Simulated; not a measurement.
A set of 12 reactions (hydrolysis), with CCSD(T)/CBS values in kJ/mol:

```csv
reaction,ΔE
`FC[BH][GeH2][AlH2]` + H₂O → `OBCF` + `[AlH2][GeH3]`,-129.7
`C[O][Ge][F]` + H₂O → `C[O][Ge][OH]` + H–F,33.6
`[OH][Ti]([OH])([OH])[F]` + H₂O → `[OH][Ti]([OH])([OH])[OH]` + H–F,46.0
`C[SiH2][SiH](O)F` + H₂O → `O[SiH2][SiH](O)F` + CH₄,-84.2
`OC[SiH2]CCl` + H₂O → `OC[SiH2]O` + `CCl`,-92.3
`ClC[SiH2][SeH]` + H₂O → `OC[SiH2][SeH]` + HCl,47.4
`N[Si@@H](F)S[Si@@H](N)F` + H₂O → `N[Si@H](F)S[Si@@H](N)O` + H–F,36.9
`N[Si@H](F)C[Si@@H](N)F` + H₂O → `N[SiH](F)CO` + `N[SiH2]F`,141.6
`Ic1ccccc1` + H₂O → `Oc1ccccc1` + HI,26.6
`OC/C=C(/S)Cl` + H₂O → `O/C=C(/S)Cl` + CH₃OH,30.5
`BOC[SiH2]C` + H₂O → `BOCO` + `C[SiH3]`,42.8
`C[SiH](N)Br` + H₂O → `C[SiH](O)Br` + NH₃,-38.0
```

Program: an electronic-structure code. Geometries: PBE0-D4/def2-TZVP. ΔE: electronic, gas phase. CBS: MP2 limit from def2 TZ/QZ plus the TZ coupled-cluster correction, frozen cores. This one scheme is used for every species. Double bonds are as drawn, so ΔE can hold a change between cis and trans. DFT in def2-TZVPP. B3LYP here is the variant with VWN-RPA as its local correlation; programs differ in this. def2 core potentials past Kr. For Br, Ge, I, Se, Ti outer-core shells are correlated without core-valence functions, which leaves a few kJ/mol of doubt a bond. Scalar relativity is left out up to krypton. One conformer a species, not always the lowest.

Task: Give the mean, mean absolute and largest difference (level minus CCSD(T)/CBS, kJ/mol) for: PBE-D4, PBE0-D4, B3LYP-D4, PBE, r2SCAN, PBE0, B3LYP, HF/def2-TZVPP, MP2/def2-TZVPP, CCSD/def2-TZVPP, CCSD(T)/def2-TZVPP, MP2/def2-QZVPP, SCS-MP2/def2-QZVPP, CCSD/CBS(def2). (Best estimate.)

Result: The calculation gave: 
```csv
level,mean,mean absolute,largest
PBE-D4,-2.5,7.1,-18.1
PBE0-D4,-2.9,5.9,-18.9
B3LYP-D4,-5.6,7.7,-16.7
PBE,-5.1,8.5,-23.4
r2SCAN,-5.7,8.2,-23.6
PBE0,-5.3,7.6,-23.8
B3LYP,-9.7,14.0,-25.8
HF/def2-TZVPP,-14.3,21.0,-33.1
MP2/def2-TZVPP,-0.6,3.5,10.1
CCSD/def2-TZVPP,-4.8,5.5,-11.9
CCSD(T)/def2-TZVPP,-3.6,3.9,-7.2
MP2/def2-QZVPP,1.6,3.8,14.6
SCS-MP2/def2-QZVPP,-1.9,3.9,-9.0
CCSD/CBS(def2),-1.2,2.4,-4.6
```

The largest T1 diagnostic in the set is 0.024, for `[OH][Ti]([OH])([OH])[OH]` (customary mark 0.02).

CCSD(T)/CBS is a level of theory with its own doubt, and the functionals carry their triple-zeta basis error, so these figures describe this set and don't rank the functionals.

Wall times of runs on species here (2 to 15 atoms): PBE-D4/def2-TZVPP single point (35 runs), 0.2 to 33 s each on 2 to 4 threads, plus one NVIDIA H100 GPU for 5 of the runs; B3LYP-D4/def2-TZVPP single point (35 runs), 0.25 to 33 s each on 2 to 4 threads, plus one NVIDIA H100 GPU for 5 of the runs; PBE0-D4/def2-TZVP relaxation (35 runs), 0.65 s to 2.7 min each on 2 to 4 threads, plus one NVIDIA H100 GPU for 5 of the runs; PBE0-D4/def2-TZVP vibrational analysis (29 runs), 0.8 s to 4.6 min each on 2 to 4 threads, plus one NVIDIA H100 GPU for 3 of the runs. They ran on various AMD EPYC, Arm Neoverse and Intel Xeon processors (where recorded). Some hosts and some GPUs were shared with other jobs. The program was a development build.
